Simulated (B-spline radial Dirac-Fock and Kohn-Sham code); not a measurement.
**Magnetic form factor of the 4d shell of Am⁵⁶⁺**

System: Am⁵⁶⁺, configuration [Kr] 4d3.

The run's input, task.json:

```json
{"items": [{
  "Z": 95,
  "q": 56,
  "cfg": [[1, 0, 2], [2, 0, 2], [2, 1, 6], [3, 0, 2], [3, 1, 6], [3, 2, 10], [4, 0, 2], [4, 1, 6], [4, 2, 3]],
  "A": 243,
  "rrms": 5.9048,
  "do": ["scatter"],
  "s": [0.0, 0.04, 0.05, 0.06, 0.08, 0.1, 0.13, 0.16, 0.2, 0.26, 0.33, 0.41, 0.52, 0.66, 0.84, 1.07, 1.35, 1.71, 2.17, 2.75, 3.48, 4.41, 5.59],
  "pz": [0, 0.1, 0.2, 0.3, 0.4, 0.5, 0.6, 0.8, 1.0, 1.2, 1.4, 1.6, 1.8, 2.0, 2.5, 3.0, 4.0, 5.0, 7.0, 10.0, 15.0, 20.0, 30.0, 40.0, 60.0, 100.0],
  "hv_scatter": [1000, 2000, 8047.8, 10000, 100000, 200000, 500000, 1000000]
}]}
```

Command: `python xray_run.py task.json out`

Method: Dirac-Fock orbitals of the configuration average with a finite nucleus. Computed with an atomic code on a B-spline grid. ⟨j_K⟩ is the integral of the 4d radial density with the spherical Bessel function j_K(4πsr), s = sin θ/λ.

| s (Å⁻¹) | ⟨j0⟩ | ⟨j2⟩ | ⟨j4⟩ |
| --- | --- | --- | --- |
| 0 | 1.0000 | 0.0000 | 0.0000 |
| 0.04 | 0.9988 | 0.0005 | 0.0000 |
| 0.05 | 0.9982 | 0.0007 | 0.0000 |
| 0.06 | 0.9974 | 0.0010 | 0.0000 |
| 0.08 | 0.9954 | 0.0018 | 0.0000 |
| 0.1 | 0.9928 | 0.0029 | 0.0000 |
| 0.13 | 0.9878 | 0.0049 | 0.0000 |
| 0.16 | 0.9816 | 0.0073 | 0.0000 |
| 0.2 | 0.9714 | 0.0114 | 0.0000 |
| 0.26 | 0.9521 | 0.0190 | 0.0001 |
| 0.33 | 0.9239 | 0.0300 | 0.0003 |
| 0.41 | 0.8847 | 0.0451 | 0.0008 |
| 0.52 | 0.8203 | 0.0692 | 0.0019 |
| 0.66 | 0.7249 | 0.1035 | 0.0047 |
| 0.84 | 0.5892 | 0.1485 | 0.0111 |
| 1.07 | 0.4141 | 0.1978 | 0.0249 |
| 1.35 | 0.2286 | 0.2320 | 0.0495 |

Radial moments of the shell: ⟨r²⟩ = 0.09811, ⟨r⁴⟩ = 0.01401, ⟨r⁶⟩ = 0.002608 in powers of bohr.
